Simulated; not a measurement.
`C[SiH2]OC(=N)F` + `CC=N` → `C/C=N\[SiH2]C` + `N=C(O)F`  (ligand exchange at the Si–O bond)

Computed with an electronic-structure code on PBE0-D4/def2-TZVP structures; ΔE is electronic, products minus reactants. CBS: MP2 limit from def2 TZ/QZ plus the TZ coupled-cluster correction, frozen cores. Functionals use def2-TZVPP. HSE06 is defined as in plane-wave codes. One conformer a species, not always the lowest.

```tsv
level	ΔE (kJ/mol)
PBE-D4	31.0
HSE06-D4	33.1
CAM-B3LYP-D4	40.4
CAM-B3LYP	41.7
RPA@PBE/def2-TZVPP	45.0
HF/def2-TZVPP	46.3
CCSD(T)/def2-TZVPP	42.9
HF/def2-QZVPP	47.6
```

Task: What does CCSD(T)/CBS give? (Estimate.)

Result: Computed: +42.6 kJ/mol. The listed levels differ from it by -11.6, -9.5, -2.2, -0.9, 2.4, 3.7, 0.3, 5.0 kJ/mol.

Task: What do rigid-rotor, harmonic-oscillator terms from PBE0-D4/def2-TZVP frequencies (298.15 K, 1 bar) make of the CCSD(T)/CBS value? (Estimate.)

Result: the program gave: ΔZPE = +0.3 kJ/mol, ΔH = +42.1 kJ/mol, ΔS = -6 J/(mol·K), ΔG = +43.8 kJ/mol. Modes under 50 cm⁻¹ make the entropy rough.

Largest T1 diagnostic among the species: 0.013.

From BLYP to BHLYP (50 % exact exchange), in def2-TZVPP and without D4, ΔE moves by +4.6 kJ/mol. At CCSD(T), def2-SVP lies −6.8 kJ/mol from the extrapolated value and def2-TZVPP +0.3 kJ/mol.

CCSD(T)/CBS has its own doubt, a few kJ/mol and more with outer-core shells, so smaller differences from it don't rank the levels.

Wall-clock times of runs on species here (6 to 14 atoms): PBE-D4/def2-TZVPP single point (4 runs), 1.1 to 3.2 s each; B3LYP-D4/def2-TZVPP single point (4 runs), 1.3 to 6.5 s each; MP2/def2-QZVPP single point (4 runs), 6.5 to 36 s each; CCSD(T)/def2-TZVPP single point (4 runs), 12 s to 6.3 min each. They ran on 2 to 4 threads of Arm Neoverse V1 or Arm Neoverse V2 (where recorded). Some hosts were shared, so the times are rough. The program was a development build.
